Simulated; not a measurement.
Reactions of CH8GeO2Si, SMILES `O[SiH](O)[CH2][GeH3]`.

Program: an electronic-structure code. Geometries: PBE0-D4/def2-TZVP. ΔE: electronic, gas phase. CBS: MP2 limit from def2 TZ/QZ plus the TZ coupled-cluster correction, frozen cores. This one scheme is used for every species, atoms too. DFT in def2-TZVPP. Open shells (•) are unrestricted, without spin–orbit coupling. Spin–orbit coupling would lower the free atoms: a little for C, O, Si; clearly for Ge. For Ge outer-core shells are correlated without core-valence functions, so the limit isn't a true one: a few kJ/mol of doubt a bond, and 10 to 20 or more in all where bonds break to atoms. Scalar relativity is left out up to krypton. One conformer a species, not always the lowest.

```tsv
reaction	HF/CBS(def2) (eV)	r2SCAN-D4 (eV)	CCSD(T)/CBS(def2) (eV)
`O[SiH](O)[CH2][GeH3]` → `[CH3][GeH3]` + `O[Si]O`	1.40	1.59	1.51
`O[SiH](O)[CH2][GeH3]` + `C=C(F)[SiH2]N` → `C=C(F)[SiH](O)O` + `N[SiH2][CH2][GeH3]`	0.11	0.09	0.10
`O[SiH](O)[CH2][GeH3]` → C• + Ge• + 8 H• + 2 O• + Si•	34.65	47.45	47.71
`O[SiH](O)[CH2][GeH3]` + `[SiH3]C#CS` → `O[SiH](O)C#C[SiH3]` + `S[CH2][GeH3]`	-0.20	0.02	-0.09
`O[SiH](O)[CH2][GeH3]` + `[SiH3]S` → `[SiH3]S[CH2][GeH3]` + `O[SiH2]O`	0.74	0.78	0.74
`O[SiH](O)[CH2][GeH3]` + H–F → `O[SiH](O)CF` + GeH₄	0.85	1.05	1.24
`O[SiH](O)[CH2][GeH3]` + dimethylamine → `CN(C)[SiH](O)O` + `[CH3][GeH3]`	-0.65	-0.63	-0.61
`O[SiH](O)[CH2][GeH3]` + `O[SiH](F)S` → `O[SiH](O)S[SiH](O)F` + `[CH3][GeH3]`	-0.64	-0.78	-0.70
`O[SiH](O)[CH2][GeH3]` → `O[SiH2][CH2][GeH2][OH]`	0.80	0.75	0.75
`O[SiH](O)[CH2][GeH3]` → `[CH3][Ge]([OH])([OH])[SiH3]`	1.36	1.23	1.27
```

Largest T1 diagnostic: 0.015, for `O[Si]O`.

Wall-clock times of runs on species here (2 to 15 atoms): PBE0-D4/def2-TZVPP single point (21 runs), 0.15 to 6 s each on 2 to 4 threads, plus one NVIDIA H100 GPU for 6 of the runs; PBE0-D4/def2-TZVP vibrational analysis (13 runs), 1.2 s to 3.5 min each on 2 to 4 threads, plus one NVIDIA H100 GPU for one of the runs. They ran on various AMD EPYC and Arm Neoverse processors (where recorded). Some hosts and some GPUs were shared, so the times are rough. The program was a development build.
